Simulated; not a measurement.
`FCOB[SiH3]` → `[CH]F` + `OB[SiH3]` at 600 K and 1 bar (formal loss of a carbene).

Gas-phase electronic energies from the program, PBE0-D4/def2-TZVP geometries. CBS: MP2 limit from def2 TZ/QZ plus the TZ coupled-cluster correction, frozen cores. This one scheme is used for every species. Each species was taken in one conformer, which may not be the lowest.

```tsv
species	CCSD(T)/CBS energy (Eh)	H − E (kJ/mol)	S (J/(mol·K))
`FCOB[SiH3]`	-530.50561	254.8	445.5
`[CH]F`	-138.29972	54.0	249.2
`OB[SiH3]`	-392.07510	182.6	365.1
```

H − E and S are ideal-gas, rigid-rotor, harmonic terms from PBE0-D4/def2-TZVP, for one conformer and one mirror image of each species. 1 Eh = 2625.50 kJ/mol, R = 8.31446 J/(mol·K).

Problem. By hand: ΔE, ΔH, ΔS and ΔG.

Solution. ΔE = (-138.29972) + (-392.07510) − (-530.50561) = 0.13079 Eh = 343.4 kJ/mol. Δ(H − E) = 54.0 + 182.6 − 254.8 = -18.2, so ΔH = 325.2 kJ/mol. ΔS = 249.2 + 365.1 − 445.5 = 168.8 J/(mol·K). ΔG = 325.2 − 600 × (168.8)/1000 = 223.9 kJ/mol.

Problem. By hand: the equilibrium constant, and the temperature at which ΔG would vanish if ΔH and ΔS stayed fixed.

Solution. log₁₀ K = −ΔG/(RT ln 10) = -19.5. ΔG = 0 at ΔH/ΔS = 1927 K.

The number of gas molecules changes by +1, which sets the sign of ΔS. A doubt of 5 kJ/mol in ΔE shifts log₁₀ K by 0.4 here. Other conformers and mirror images would add mixing entropy, several J/(mol·K) or more a flexible species. Modes under 60 cm⁻¹, often nearly free rotors, make the harmonic entropy too high. These are equilibria of isolated gas molecules and say nothing of rates. Largest T1 diagnostic: 0.018 (customary marks: 0.02 for closed shells, 0.045 for open ones).

Wall-clock times of runs on species here (3 to 11 atoms): PBE0-D4/def2-TZVP relaxation (3 runs), 6 to 61 s each; PBE0-D4/def2-TZVP vibrational analysis (3 runs), 5.5 s to 2.7 min each. They ran on 2 to 4 threads of Arm Neoverse V1 or virtual AMD Turin (where recorded). Some hosts were shared, and the program was a development build.
